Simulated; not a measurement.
Reactions of C5H10O (`CC1(C)COC1`).

Gas-phase electronic energies from the program, PBE0-D4/def2-TZVP geometries. CCSD(T)/CBS adds triple-zeta CCSD(T) − MP2 to the extrapolated MP2 energy (def2 sets, frozen cores). This one scheme is used for every species, atoms too. Functionals use def2-TZVPP. No spin–orbit coupling; open shells (•) take unrestricted orbitals. Spin–orbit coupling would lower the free atoms: a little for C, O. One conformer a species, not always the lowest.

```
                                                        reaction  ωB97M-V (kJ/mol)  CCSD(T)/CBS(def2) (kJ/mol)
   `CC1(C)COC1` + `F[Si](F)(S)Cl` → `CS[Si](F)(F)Cl` + `CC1COC1`                20                          21
                                      `CC1(C)COC1` → `C=COC(C)C`               -23                         -26
                                    `CC1(C)COC1` → `CC(C)=C(C)O`               -63                         -68
                   `CC1(C)COC1` + `OBCCl` → `COBCCl` + `CC1COC1`                74                          76
                                `CC1(C)COC1` → 5 C• + 10 H• + O•              6468                        6444
`CC1(C)COC1` + `[OH][AlH][CH2]F` → `C[O][AlH][CH2]F` + `CC1COC1`                69                          74
                                    `CC1(C)COC1` → `CC(=O)C(C)C`              -108                        -110
                    `CC1(C)COC1` → `CC1COC1` + `[CH2]` (triplet)               449                         448
                                       `CC1(C)COC1` → `C1CCOCC1`               -81                         -83
                             `CC1(C)COC1` + H₂ → `CC1COC1` + CH₄               -58                         -55
```

Largest T1 diagnostic: 0.012, for `COBCCl`.

Wall-clock times of runs on species here (2 to 16 atoms): PBE0-D4/def2-TZVPP single point (15 runs), 0.05 to 15 s each on 2 to 4 threads, plus one NVIDIA H100 GPU for 5 of the runs; PBE0-D4/def2-TZVP vibrational analysis (10 runs), 0.15 s to 3.3 min each on 2 to 4 threads, plus one NVIDIA H100 GPU for 3 of the runs. They ran on various AMD EPYC and Arm Neoverse processors (where recorded). Some hosts and some GPUs were shared, so the times are rough. The program was a development build.
